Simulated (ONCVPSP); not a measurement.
## Building the ONCV potential for Bi (PBE, scalar-relativistic).

* Element: bismuth (Bi)
* Generator: ONCVPSP 4.0.1
* Type: optimised norm-conserving Vanderbilt (ONCV)
* Functional: PBE
* Relativity: scalar-relativistic
* Frozen core: [Xe] 4f14 5d10
* Valence charge: 5
* Reference configuration: 6s2 6p3
* Partial waves: 6s: rc 1.75 bohr, ncon 3, nbas 6, qcut 2.9 1/bohr, 2 projectors, debl 3.6 Ha; 6p: rc 2.65 bohr, ncon 4, nbas 8, qcut 3.5 1/bohr, 2 projectors, debl 2.8 Ha; d scattering state at 0.32 Ha: rc 2.10 bohr, ncon 4, nbas 9, qcut 4.5 1/bohr, 3 projectors, debl 1.3 Ha
* Local potential: polynomial inside 1.15 bohr (lpopt 3, dvloc0 2 Ha)
* Core correction: Teter function, fcfact 4.5, rcfact 1.75

All-electron outer shells of the reference configuration (PBE, scalar-relativistic, ld1.x):

```csv
shell,level (eV),outermost node (bohr),outermost maximum (bohr)
5p,-95.86,0.48,0.86
5d,-27.08,0.51,1.03
6s,-14.48,0.98,1.88
6p,-4.57,1.14,2.44
```

Question: Is a potential produced?

Answer: No. ONCVPSP 4.0.1 stopped with "optimize: ERROR ps0norm > uunorm, code will stop": the continuity conditions at rc already need more norm inside rc than the all-electron wave has, so norm conservation cannot be met. It happened in the d channel.

The ONCVPSP run behind this lasted 1.3 s of wall time on one thread (processor not recorded).
